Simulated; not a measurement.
# Which method gave which barrier?

Saddle point of C$_{2}$H$_{8}$SSi, closed shell (C₂H₆Si (C[Si]C) + H₂S → C₂H₈SSi (C[SiH](C)S); bonds formed: Si1–H4; dative contacts that become bonds: Si1–S5; bonds broken: H4–S5), PBE0-D4/def2-TZVP structure:

| atom | x (Å) | y (Å) | z (Å) |
| --- | --- | --- | --- |
| Si1 | -0.4805 | 0.6789 | 0.4240 |
| C2 | 1.0319 | 0.0386 | 1.3716 |
| C3 | -1.2483 | -0.9057 | -0.2798 |
| H4 | 0.0969 | 1.9468 | -0.8374 |
| S5 | 0.9731 | 1.2247 | -1.7401 |
| H6 | 1.5380 | -0.7934 | 0.8760 |
| H7 | 1.7559 | 0.8308 | 1.5754 |
| H8 | 0.6711 | -0.3169 | 2.3451 |
| H9 | -1.7769 | -1.3997 | 0.5456 |
| H10 | -0.5035 | -1.6059 | -0.6668 |
| H11 | -1.9910 | -0.7004 | -1.0536 |
| H12 | -0.0667 | 1.0020 | -2.5598 |

Basis: def2-TZVPP, with def2-QZVPP for the basis limit; cores frozen in the correlated methods. Extrapolation: Hartree–Fock as exp(−7.88 √X), correlation as X^−2.97. Four methods, as single points on the PBE0-D4 structures, gave these electronic barriers from the start structure: 7.1, 14.9, 36.1, 54.8 kJ/mol.

**Question.** The methods were, in alphabetical order, BHLYP-D4, HF, r2SCAN-D4, SPW92. Which gave which? (A judgement: the text doesn't fix the answer.)

**Answer.** Computed: SPW92 7.1; r2SCAN-D4 14.9; BHLYP-D4 36.1; HF 54.8 kJ/mol. For comparison, CCSD(T) at an estimated basis limit (MP2 extrapolated from triple and quadruple zeta, plus CCSD(T) − MP2 in triple zeta) gives 31.6 kJ/mol.

T1 diagnostic: at most 0.014. The restricted Hartree–Fock reference is unstable towards an unrestricted one at one or more of these structures.

Losses and insertions of silylenes and their heavier kin drive the gas-phase chemistry of silicon and germanium vapour deposition.

For scale, one of the runs: CCSD(T)/def2-TZVPP, 258 basis functions (an equivalent command: `dft run in.yaml --threads 4`). Hardware: 4 CPU threads, shared host. Wall time 110 s; peak host memory 5.6 GiB.
